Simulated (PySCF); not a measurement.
Positional isomers: benzothiophene chloro+silyl. Isolated molecules, 0 K electronic values unless said otherwise. Strings in code marks are SMILES.

The dipole moment from two functionals at the same geometries (PBE0-D3(BJ)/def2-SVP), both in PySCF: PBE-D3(BJ)/def2-TZVP and ωB97X-D3(BJ)/def2-TZVP. 

| species | PBE-D3(BJ)/def2-TZVP (D) |
|---|---|
| `[SiH3]c1c(Cl)ccc2sccc12` | 1.72 |
| `s1c2c(cc(Cl)cc2cc1)[SiH3]` | 1.74 |
| `s1c2c(cc(c(c2)Cl)[SiH3])cc1` | 2.28 |
| `[SiH3]c1ccc(Cl)c2c1scc2` | 0.43 |

What does ωB97X-D3(BJ)/def2-TZVP give for each?


- `[SiH3]c1c(Cl)ccc2sccc12`: 1.70
- `s1c2c(cc(Cl)cc2cc1)[SiH3]`: 1.75
- `s1c2c(cc(c(c2)Cl)[SiH3])cc1`: 2.36
- `[SiH3]c1ccc(Cl)c2c1scc2`: 0.34
Over these rows, drawn at random from the members with no instability flagged (it was tested for open shells, ions and some series alone), PBE minus ωB97X-D3(BJ): mean +0.01 D, from -0.07 D to +0.09 D.
